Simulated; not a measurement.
Ac80+, 9 electrons, occupied as [He] 2s2 2p5. Calculated with a radial shooting solver on a logarithmic mesh with Libxc functionals: scalar-relativistic Kohn-Sham, PBE, spin-polarised, spherical densities, point nucleus; open shells are filled with parallel spins first (spin-orbit coupling, left out, can overturn this in heavy ions). Some entries of the table are withheld. Estimate them.

| orbital | occ. | eigenvalue (hartree) | <r^2> (bohr^2) |
|---|---|---|---|
| 1s up | 1 | (1) | (2) |
| 1s down | 1 | (3) | (4) |
| 2s up | 1 | -1019.798 | 0.004145 |
| 2s down | 1 | -1018.684 | 0.004148 |
| 2p up | 3 | -905.4185 | (5) |
| 2p down | 2 | -904.1491 | (6) |

Answer. 
(1) 1s up eigenvalue (hartree): -4253.000
(2) 1s up <r^2> (bohr^2): 0.0002859
(3) 1s down eigenvalue (hartree): -4252.320
(4) 1s down <r^2> (bohr^2): 0.0002858
(5) 2p up <r^2> (bohr^2): 0.003598
(6) 2p down <r^2> (bohr^2): 0.003603

Cost: the run behind this took 0.14 s of wall time on one thread of Intel Xeon Platinum 8259CL. The host was shared with other jobs.
